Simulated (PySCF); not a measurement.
## Ionisation energy of Sg⁶⁶⁺ by level of theory

Sg⁶⁶⁺ [Kr] 4d4 (5D) → Sg⁶⁷⁺ [Kr] 4d3 (4F), as a difference of total energies. Computed with PySCF 2.14 in an uncontracted even-tempered set (17 s from 11 bohr⁻², ratio 2.5; 11 p from 15 bohr⁻², ratio 2.5; 8 d from 15 bohr⁻², ratio 2.5; 4 f from 63 bohr⁻², ratio 2.7; 3 g from 94 bohr⁻², ratio 2.7), with the non-relativistic Hamiltonian (point nucleus). Correlated levels: outer shells: [Ar] 3d10 frozen; virtual orbitals above 40 to 60 times the deepest correlated orbital energy dropped. The calculations carry no spin-orbit coupling.

```tsv
method	ionisation energy (eV)
UHF	4644.3
LDA	4645.8
PBE	4645.4
PBE0	4645.6
r2SCAN	4644.9
revPBE	4645.4
PW91	4645.7
MP2 (outer shells)	4643.7
SCS-MP2 (outer shells)	4643.4
```

Spin-orbit coupling is strong in these open shells (close to jj coupling). The scalar numbers leave it out and a first-order estimate fails, so it can dominate the gap to the real levels.

All relativistic terms are absent from these numbers, so their closeness to the reference says little about the methods.

For comparison: 4750 ± 40 eV (theoretical estimate listed by NIST; NIST Atomic Spectra Database, ionization energies).
